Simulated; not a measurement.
Reaction (formal hydrolysis of the Al–Al bond): `[CH3][Al]([AlH2])[CH2]Cl` + H₂O → `[CH3][Al]([OH])[CH2]Cl` + `[AlH3]`

Program: an electronic-structure code. Geometries: PBE0-D4/def2-TZVP. ΔE: electronic, gas phase. CCSD(T)/CBS adds triple-zeta CCSD(T) − MP2 to the extrapolated MP2 energy (def2 sets, frozen cores). This one scheme is used for every species. Functionals use def2-TZVPP. B3LYP here is the variant with VWN-RPA as its local correlation; programs differ in this. Each species was taken in one conformer, which may not be the lowest. Close contacts that the SMILES don't draw, and that count in the energies: Cl···Al 2.50 Å in `[CH3][Al]([AlH2])[CH2]Cl`; Cl···Al 2.60 Å in `[CH3][Al]([OH])[CH2]Cl`.

```
             level  ΔE (kcal/mol)  difference from CCSD(T)/CBS
         r2SCAN-D4          -32.0                         -1.3
           PBE0-D4          -27.5                          3.2
          B3LYP-D4          -32.9                         -2.2
           ωB97M-V          -34.1                         -3.4
            B2PLYP          -33.9                         -3.2
            r2SCAN          -32.1                         -1.4
              PBE0          -27.9                          2.8
   CCSD/def2-TZVPP          -31.7                         -1.0
CCSD(T)/def2-TZVPP          -31.1                         -0.4
SCS-MP2/def2-QZVPP          -33.9                         -3.2
       CCSD(T)/CBS          -30.7                            0
```

Largest T1 diagnostic among the species: 0.011.

In def2-TZVPP, CCSD(T) changes the Hartree–Fock value by +4.6 kcal/mol (the triples alone add +0.7 kcal/mol) and MP2 changes it by +2.2 kcal/mol.

CCSD(T)/CBS has its own doubt, a few kJ/mol and more with outer-core shells, so smaller differences from it don't rank the levels.

Wall times of runs on species here (3 to 12 atoms): B97M-V/def2-TZVPP single point (2 runs), 0.55 to 1 s each on 2 threads; B3LYP-D4/def2-TZVPP single point (4 runs), 0.25 to 11 s each on 2 to 4 threads; wB97M-V/def2-TZVPP single point (4 runs), 0.55 to 26 s each on 2 to 4 threads; CCSD(T)/def2-TZVPP single point (4 runs), 0.3 s to 5.1 min each on 2 to 4 threads. They ran on Arm Neoverse N1 or Intel Xeon Platinum 8488C (where recorded). Some hosts were shared, and the program was a development build.
